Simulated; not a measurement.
Consider the ligand exchange at the Si–C bond: `CC(O)(F)[SiH2]F` + `NC[SiH3]` → `F[SiH2]NC[SiH3]` + `CC(O)F`.

Program: an electronic-structure code. Geometries: PBE0-D4/def2-TZVP. ΔE: electronic, gas phase. CCSD(T)/CBS is the MP2 limit (def2-TZVPP, def2-QZVPP) plus CCSD(T) − MP2 in def2-TZVPP, frozen cores. DFT in def2-TZVPP. B3LYP here is the variant with VWN-RPA as its local correlation; programs differ in this. Each species was taken in one conformer, which may not be the lowest.

```tsv
level	ΔE (kJ/mol)	difference from CCSD(T)/CBS
PBE-D4	-90.2	8.7
r2SCAN-D4	-96.3	2.6
PBE0-D4	-96.8	2.1
B3LYP-D4	-97.8	1.1
ωB97X-V	-96.3	2.6
ωB97M-V	-97.1	1.8
B2PLYP	-98.9	0.0
PBE	-89.1	9.8
r2SCAN	-96.0	2.9
PBE0	-95.7	3.2
B3LYP	-95.9	3.0
HF/def2-TZVPP	-107.8	-8.9
MP2/def2-TZVPP	-102.9	-4.0
SCS-MP2/def2-TZVPP	-102.4	-3.5
CCSD/def2-TZVPP	-100.7	-1.8
CCSD(T)/def2-TZVPP	-99.1	-0.2
HF/def2-QZVPP	-108.6	-9.7
MP2/def2-QZVPP	-103.1	-4.2
SCS-MP2/def2-QZVPP	-102.5	-3.6
HF/CBS(def2)	-108.8	-9.9
MP2/CBS(def2)	-102.7	-3.8
CCSD/CBS(def2)	-100.5	-1.6
CCSD(T)/CBS	-98.9	0
```

Largest T1 diagnostic among the species: 0.012.

In def2-TZVPP, CCSD(T) changes the Hartree–Fock value by +8.7 kJ/mol (the triples alone add +1.6 kJ/mol) and MP2 changes it by +4.9 kJ/mol. From PBE to PBE0 (25 % exact exchange), in def2-TZVPP and without D4, ΔE moves by −6.6 kJ/mol.

CCSD(T)/CBS has its own doubt, a few kJ/mol and more with outer-core shells, so smaller differences from it don't rank the levels.

Wall times of runs on species here (9 to 13 atoms): PBE-D4/def2-TZVPP single point (4 runs), 1.6 to 11 s each on 2 to 4 threads; PBE0-D4/def2-TZVP vibrational analysis (2 runs), 81 s to 3.9 min each on 2 threads. They ran on various Arm Neoverse and Intel Xeon processors. The hosts were shared, so the times are rough. The program was a development build.
